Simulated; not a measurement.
Li, charge +1, singlet.

The program was given this input:
Input:
```yaml
crystal:
  periodic: [false, false, false]
  atoms:
    - {symbol: Li, position_ang: [0.00000000, 0.00000000, 0.00000000]}
basis:
  gaussian:
    orbitals: STO-3G
hamiltonian:
  xc: hf
total_charge: 1
```

What does this run give for the number of basis functions, total energy?


* **number of basis functions**: 5
* **total energy**: -7.135448 Ha
